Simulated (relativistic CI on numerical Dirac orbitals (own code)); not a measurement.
# Md3+: O4,5 absorption edge

Computed with this model: Dirac-Coulomb-Breit CI, separate exchange-only KLI orbitals for each configuration, QED by a radiative potential, valence Slater integrals scaled by 0.7, multiplet model of core-to-valence dipole absorption; configurations [Rn] 5f12 → [Xe] 4f14 5d9 5f13 6s2 6p6; 80 K; Lorentzian 1 eV and Gaussian 0.3 eV FWHM. Energies are those of the free ion, without screening or charge transfer. The branching ratio is the share of the lower-energy edge in the whole absorption, uncertain by about 0.02 where the edges overlap. S is read from ⟨S²⟩ = S(S + 1).

Field parameters in Wybourne normalisation. The field is a parameter set, without covalency.

free ion: ground-state S = 0.98, centroid 143.63 eV. Peaks (eV, height): 139.0 (45), 143.2 (100), 145.8 (95).

D4h, B20 = -670, B40 = 3490, B44 = 2430, B60 = -480, B64 = -520 cm⁻¹: ground-state S = 0.97, centroid 143.63 eV. Peaks (eV, height): 139.2 (49), 143.2 (100), 146.0 (92).

Strongest unbroadened transitions for free ion:

```csv
Energy (eV),Relative strength
139.11,46.2
143.27,100.0
145.87,98.3
160.58,1.6
```
